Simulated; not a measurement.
H5Si2, doublet, at the geometry of the source list; CAM-B3LYP/pcseg-1 run with an electronic-structure code.

This input is right and runs as meant.

The input:
Input:
```yaml
crystal:
  periodic: [false, false, false]
  atoms:
    - {symbol: Si, position_ang: [1.29670000, -0.12590000, 0.26840000]}
    - {symbol: Si, position_ang: [-0.95230000, 0.08030000, 0.01870000]}
    - {symbol: H, position_ang: [2.18680000, 0.95230000, -0.18370000]}
    - {symbol: H, position_ang: [1.98600000, -1.37060000, -0.07560000]}
    - {symbol: H, position_ang: [-1.63230000, -0.34810000, 1.25010000]}
    - {symbol: H, position_ang: [-1.29840000, 1.48740000, -0.20760000]}
    - {symbol: H, position_ang: [-1.58660000, -0.67540000, -1.07020000]}
basis:
  gaussian:
    orbitals: pcseg-1.json
hamiltonian:
  xc: cam_b3lyp
magnetization: {spin_polarized: true, initial_magnetization: 1}
```
The basis file holds pcseg-1 in the JSON format of the Basis Set Exchange.

It converges to -581.90612 Eh.

Edit:
```diff
 magnetization: {spin_polarized: true, initial_magnetization: 1}
+accuracy: tight
```

Q: Predict the outcome of the edited job.

A: accuracy has a value that isn't offered. The program stops before any SCF cycle: `Error: YAML parse error: error: line 17 column 1: unknown variant 'tight', expected one of low, medium, high`.

Edit:
```diff
 magnetization: {spin_polarized: true, initial_magnetization: 1}
+scf: {max_iter: 200}
```

Q: What does the program do after this edit?

A: A plane-wave key was typed in a Gaussian-basis run. The program stops before any SCF cycle: `Error: invalid value for 'basis.gaussian': such a run doesn't read scf.max_iter; remove what it names`.

Edit:
```diff
 crystal:
-  periodic: [false, false, false]
+  periodic: [true, true, true]
   atoms:
```

Q: What does the program do after this edit?

A: periodic was left true beside a Gaussian basis. The program stops before any SCF cycle: `Error: YAML parse error: error: line 2 column 3: crystal: missing field 'lattice' (a structure is typed as 'lattice' and 'atoms', a molecule's as 'atoms' in Å alone, or read from a run's directory, 'checkpoint')`.

Edit:
```diff
 crystal:
-  periodic: [false, false, false]
   atoms:
```

Q: Predict the outcome of the edited job.

A: periodic was left out. The program stops before any SCF cycle: `Error: YAML parse error: error: line 2 column 3: crystal: missing field 'lattice' (a structure is typed as 'lattice' and 'atoms', a molecule's as 'atoms' in Å alone, or read from a run's directory, 'checkpoint')`.
